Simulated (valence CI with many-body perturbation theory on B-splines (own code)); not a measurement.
**E1 line list for Es XCII**

Computed by configuration interaction combined with many-body perturbation theory (CI+MBPT): six valence electrons over a frozen Dirac-Fock core [He], a basis of 9 s, 9 p, 8 d, 6 f, 3 g, 1 h functions for each j, with the one-electron correlation potential Σ1 (screened to all orders), the two-electron term Σ2, the three-electron term Σ3, Breit, model QED; selected single and double excitations, second order for the rest, scaled by the run's own slope (own B-spline code, finite nucleus).

No measured spectrum was set against this ion. As an estimate, large intervals hold to a few tenths of a per cent, small ones and those within an open d or f shell to about a per cent. Among the levels kept, up to 1900 cm⁻¹ of a level comes from second order outside the variational space, and about a tenth of that is noise between levels of different J, which matters for small intervals.

Lines 151 to 200 of 219 in falling wavelength, among levels below 1621.6 Ry, chosen from the strongest by gf and those to the six lowest levels. Wavelengths and rates use the calculated energies. Electric multipoles are in the length gauge with retardation, E1 and E2 with the static RPA response of the core. Weak lines are less certain than strong ones. Lines between different terms over intervals too small for the method are left out, as are lines whose strength nearly cancels. The highest levels of a list are the least certain.

Levels are named by their leading jj configuration (3d3/2^4 stands for four electrons in 3d with j = 3/2), which in mixed levels can hold well under half, so a name can repeat and another be missing. Letters in brackets count levels of one name in rising energy.

```csv
λ vac (Å),Upper,Lower,A (s⁻¹),S (a.u.) with core polarisation,S without
1.038,(2s^2 2p1/2^2 2p3/2 3d5/2) J=1,(2s^2 2p1/2 2p3/2^3) J=2,2.27e+09,3.77e-09,3.78e-09
1.037,(2s^2 2p1/2^2 2p3/2 3d5/2) J=1,(2s^2 2p1/2 2p3/2^3) J=1,5.02e+09,8.29e-09,8.28e-09
1.029,(2s 2p1/2 2p3/2^4) J=1,(2s^2 2p1/2^2 2p3/2^2) J=0,2.30e+09,3.72e-09,3.71e-09
1.021,(2s 2p1/2 2p3/2^4) J=1,(2s^2 2p1/2^2 2p3/2^2) J=2,3.44e+11,5.41e-07,5.41e-07
0.8480,(2s^2 2p1/2 2p3/2^2 3p1/2) J=1 [a],(2s 2p1/2^2 2p3/2^3) J=1,3.43e+11,3.09e-07,3.09e-07
0.8477,(2s^2 2p1/2 2p3/2^2 3p1/2) J=2 [a],(2s 2p1/2^2 2p3/2^3) J=1,1.32e+10,1.98e-08,1.98e-08
0.8424,(2s^2 2p1/2 2p3/2^2 3p1/2) J=2 [b],(2s 2p1/2^2 2p3/2^3) J=1,2.18e+12,3.22e-06,3.22e-06
0.8419,(2s^2 2p1/2 2p3/2^2 3p1/2) J=1 [b],(2s 2p1/2^2 2p3/2^3) J=1,1.32e+11,1.17e-07,1.17e-07
0.8405,(2s^2 2p1/2 2p3/2^2 3p1/2) J=1 [a],(2s 2p1/2^2 2p3/2^3) J=2,1.65e+08,1.45e-10,1.46e-10
0.8401,(2s^2 2p1/2 2p3/2^2 3p1/2) J=2 [a],(2s 2p1/2^2 2p3/2^3) J=2,2.01e+11,2.94e-07,2.94e-07
0.8395,(2s^2 2p1/2 2p3/2^2 3p1/2) J=3,(2s 2p1/2^2 2p3/2^3) J=2,2.07e+11,4.22e-07,4.22e-07
0.8370,(2s^2 2p1/2 2p3/2^2 3p1/2) J=0,(2s 2p1/2^2 2p3/2^3) J=1,4.04e+12,1.17e-06,1.17e-06
0.8349,(2s^2 2p1/2 2p3/2^2 3p1/2) J=2 [b],(2s 2p1/2^2 2p3/2^3) J=2,3.64e+12,5.23e-06,5.22e-06
0.8344,(2s^2 2p1/2 2p3/2^2 3p1/2) J=1 [b],(2s 2p1/2^2 2p3/2^3) J=2,1.65e+11,1.42e-07,1.42e-07
0.8239,(2s 2p1/2^2 2p3/2^2 3s) J=2 [a],(2s 2p1/2^2 2p3/2^3) J=1,1.04e+14,1.44e-04,1.44e-04
0.8194,(2s 2p1/2^2 2p3/2^2 3s) J=3,(2s 2p1/2^2 2p3/2^3) J=2,1.80e+14,3.42e-04,3.42e-04
0.8186,(2s^2 2p1/2^2 2p3/2 3s) J=1,(2s^2 2p1/2^2 2p3/2^2) J=0,3.59e+14,2.91e-04,2.91e-04
0.8173,(2s 2p1/2^2 2p3/2^2 3s) J=1 [a],(2s 2p1/2^2 2p3/2^3) J=1,9.67e+13,7.82e-05,7.81e-05
0.8168,(2s 2p1/2^2 2p3/2^2 3s) J=2 [a],(2s 2p1/2^2 2p3/2^3) J=2,9.65e+14,1.30e-03,1.30e-03
0.8166,(2s 2p1/2^2 2p3/2^2 3s) J=1 [b],(2s 2p1/2^2 2p3/2^3) J=1,8.98e+14,7.24e-04,7.24e-04
0.8159,(2s 2p1/2^2 2p3/2^2 3s) J=2 [b],(2s 2p1/2^2 2p3/2^3) J=1,1.58e+14,2.12e-04,2.12e-04
0.8155,(2s^2 2p1/2 2p3/2^2 3s) J=2 [a],(2s^2 2p1/2 2p3/2^3) J=2,3.89e+13,5.21e-05,5.20e-05
0.8147,(2s^2 2p1/2 2p3/2^2 3s) J=2 [a],(2s^2 2p1/2 2p3/2^3) J=1,1.48e+14,1.97e-04,1.97e-04
0.8146,(2s^2 2p1/2 2p3/2^2 3s) J=1 [a],(2s^2 2p1/2 2p3/2^3) J=2,1.82e+14,1.45e-04,1.45e-04
0.8145,(2s^2 2p1/2 2p3/2^2 3s) J=3,(2s^2 2p1/2 2p3/2^3) J=2,1.81e+14,3.38e-04,3.38e-04
0.8142,(2s^2 2p1/2^2 2p3/2 3s) J=2,(2s^2 2p1/2^2 2p3/2^2) J=2,5.38e+14,7.17e-04,7.17e-04
0.8139,(2s 2p1/2^2 2p3/2^2 3s) J=0,(2s 2p1/2^2 2p3/2^3) J=1,5.25e+14,1.40e-04,1.40e-04
0.8138,(2s^2 2p1/2 2p3/2^2 3s) J=1 [a],(2s^2 2p1/2 2p3/2^3) J=1,9.04e+14,7.22e-04,7.21e-04
0.8137,(2s^2 2p1/2 2p3/2^2 3s) J=2 [b],(2s^2 2p1/2 2p3/2^3) J=2,9.59e+14,1.27e-03,1.27e-03
0.8135,(2s^2 2p1/2^2 2p3/2 3s) J=1,(2s^2 2p1/2^2 2p3/2^2) J=2,8.93e+14,7.12e-04,7.12e-04
0.8129,(2s^2 2p1/2 2p3/2^2 3s) J=2 [b],(2s^2 2p1/2 2p3/2^3) J=1,1.27e+14,1.68e-04,1.68e-04
0.8102,(2s 2p1/2^2 2p3/2^2 3s) J=1 [a],(2s 2p1/2^2 2p3/2^3) J=2,4.50e+14,3.54e-04,3.54e-04
0.8096,(2s 2p1/2^2 2p3/2^2 3s) J=1 [b],(2s 2p1/2^2 2p3/2^3) J=2,1.99e+14,1.56e-04,1.56e-04
0.8094,(2s^2 2p1/2 2p3/2^2 3s) J=1 [b],(2s^2 2p1/2 2p3/2^3) J=2,4.53e+14,3.56e-04,3.55e-04
0.8089,(2s 2p1/2^2 2p3/2^2 3s) J=2 [b],(2s 2p1/2^2 2p3/2^3) J=2,2.45e+13,3.21e-05,3.20e-05
0.8087,(2s^2 2p1/2 2p3/2^2 3s) J=0,(2s^2 2p1/2 2p3/2^3) J=1,5.48e+14,1.43e-04,1.43e-04
0.8086,(2s^2 2p1/2 2p3/2^2 3s) J=1 [b],(2s^2 2p1/2 2p3/2^3) J=1,9.02e+13,7.06e-05,7.06e-05
0.7759,(2s 2p1/2^2 2p3/2^2 3p1/2) J=3,(2s^2 2p1/2 2p3/2^3) J=2,9.73e+10,1.57e-07,1.57e-07
0.7758,(2s 2p1/2^2 2p3/2^2 3p1/2) J=2 [a],(2s^2 2p1/2 2p3/2^3) J=2,1.67e+11,1.92e-07,1.92e-07
0.7751,(2s 2p1/2^2 2p3/2^2 3p1/2) J=2 [a],(2s^2 2p1/2 2p3/2^3) J=1,4.97e+11,5.71e-07,5.71e-07
0.7680,(2s 2p1/2^2 2p3/2^2 3p1/2) J=1 [a],(2s^2 2p1/2 2p3/2^3) J=2,1.43e+11,9.60e-08,9.59e-08
0.7679,(2s 2p1/2^2 2p3/2^2 3p1/2) J=1 [b],(2s^2 2p1/2 2p3/2^3) J=2,5.93e+10,3.98e-08,3.98e-08
0.7679,(2s 2p1/2^2 2p3/2^2 3p1/2) J=2 [b],(2s^2 2p1/2 2p3/2^3) J=2,8.20e+11,9.16e-07,9.15e-07
0.7673,(2s 2p1/2^2 2p3/2^2 3p1/2) J=1 [a],(2s^2 2p1/2 2p3/2^3) J=1,6.95e+10,4.65e-08,4.64e-08
0.7672,(2s 2p1/2^2 2p3/2^2 3p1/2) J=1 [b],(2s^2 2p1/2 2p3/2^3) J=1,2.62e+11,1.75e-07,1.75e-07
0.7672,(2s 2p1/2^2 2p3/2^2 3p1/2) J=2 [b],(2s^2 2p1/2 2p3/2^3) J=1,3.21e+11,3.58e-07,3.58e-07
0.7671,(2s 2p1/2^2 2p3/2^2 3p1/2) J=0,(2s^2 2p1/2 2p3/2^3) J=1,1.75e+12,3.91e-07,3.91e-07
0.7221,(2s^2 2p1/2^2 2p3/2 3d3/2) J=1,(2s^2 2p1/2^2 2p3/2^2) J=0,5.06e+14,2.82e-04,2.82e-04
0.7188,(2s^2 2p1/2^2 2p3/2 3d3/2) J=2,(2s^2 2p1/2^2 2p3/2^2) J=2,5.72e+14,5.24e-04,5.24e-04
0.7184,(2s^2 2p1/2^2 2p3/2 3d3/2) J=3,(2s^2 2p1/2^2 2p3/2^2) J=2,2.16e+14,2.76e-04,2.76e-04
```

Timing: the run behind this needed 4.7 min of wall time on one thread of Intel Xeon at 2.3 GHz. The host was shared, so the time is rough.
